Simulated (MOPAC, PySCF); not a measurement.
C₁₀H₇Cl, SMILES `Clc1cc2cccccc-2c1`, neutral singlet in the gas phase. 

Z-matrix (Å, degrees):
```
C
C 1 1.3930
C 2 1.3947 1 129.07
H 3 1.0937 2 115.62 1 180.00
H 2 1.0953 1 115.09 3 180.00
C 3 1.3962 4 115.64 2 180.00
H 6 1.0947 3 115.17 4 0.00
C 6 1.3962 7 115.16 3 -180.00
H 8 1.0937 6 115.64 7 0.00
C 8 1.3947 9 115.62 6 -180.00
C 10 1.3930 8 129.07 9 180.00
H 10 1.0953 11 115.09 1 180.00
C 11 1.4022 10 125.58 12 0.00
H 13 1.0882 11 126.58 10 0.00
C 1 1.4022 2 125.58 5 0.00
H 15 1.0883 1 126.58 2 0.00
C 15 1.4027 16 126.12 1 -180.00
Cl 17 1.7143 15 124.38 16 0.00
```
Charge 0, multiplicity 1.

All levels are single points at this geometry (PBE0-D3(BJ)/def2-SVP); Pople sets use spherical d functions. Orbital energies aren't observables, and empty levels follow the basis.

PM6 in MOPAC gives HOMO (eV) = -8.49.

Task: Estimate the HOMO (eV) from each of these levels: M06-2X/def2-TZVP in PySCF; PBE-D3(BJ)/def2-TZVP in PySCF; B3LYP/3-21G in PySCF; B3LYP/6-311+G** in PySCF; B3LYP/6-31G* in PySCF; B3LYP/LANL2DZ in PySCF; PBE/6-31G* in PySCF; HF/3-21G in PySCF; HF/6-31G* in PySCF; HF/STO-3G in PySCF; PM3 in MOPAC; PM7 in MOPAC.

Result: 
```
level                          HOMO (eV)
-----------------------------  ---------
M06-2X/def2-TZVP in PySCF          -6.97
PBE-D3(BJ)/def2-TZVP in PySCF      -5.20
B3LYP/3-21G in PySCF               -5.64
B3LYP/6-311+G** in PySCF           -5.87
B3LYP/6-31G* in PySCF              -5.52
B3LYP/LANL2DZ in PySCF             -5.75
PBE/6-31G* in PySCF                -4.90
HF/3-21G in PySCF                  -7.48
HF/6-31G* in PySCF                 -7.29
HF/STO-3G in PySCF                 -5.54
PM3 in MOPAC                       -8.26
PM7 in MOPAC                       -8.59
```
